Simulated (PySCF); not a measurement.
The aim was a calculation of O$_{2}$, charge +1, doublet, at a GFN2-xTB geometry (a state made from the parent by changing its charge; the spin is typed, not shown lowest) with CASSCF(7,9)/cc-pVDZ in PySCF.

PySCF was given this input:
```python
from pyscf import gto, scf, mcscf
import numpy

mol = gto.M(
    atom='''
O    -0.00000000   -0.00000000   -0.54957279
O     0.00000000    0.00000000    0.54957279
''',
    basis='cc-pvdz',
    charge=1,
    spin=1,
    verbose=3,
)

mf = scf.ROHF(mol)
mf.kernel()
mc = mcscf.CASSCF(mf, 7, 9)
mc.fix_spin_(ss=0.75)
mc.kernel()
occ = numpy.linalg.eigvalsh(mc.fcisolver.make_rdm1(mc.ci, mc.ncas, mc.nelecas))[::-1]
ss = mc.fcisolver.spin_square(mc.ci, mc.ncas, mc.nelecas)[0]
print('natural occupations', occ.round(4), ' <S^2>', round(ss, 4))
```

It wrote (shortened):

```
converged SCF energy = -149.17229440421
CASSCF energy = -149.333451875748
CASCI E = -149.333451875748  E(CI) = -33.8287686931278  S^2 = 0.7500000
natural occupations [1.9936 1.9703 1.9692 1.9097 1.0294 0.096  0.0316]  <S^2> 0.75
```

### Question
Find the mistake and give the fix.

### Answer
The numbers of orbitals and electrons are swapped; PySCF takes orbitals first. The run ends without an error, but with the wrong result: -149.33345 Eh against -149.35764 Eh for the correct input (15.18 kcal/mol). Mend: CASSCF(mf, 9, 7).
```diff
 mf.kernel()
-mc = mcscf.CASSCF(mf, 7, 9)
+mc = mcscf.CASSCF(mf, 9, 7)
 mc.fix_spin_(ss=0.75)
```
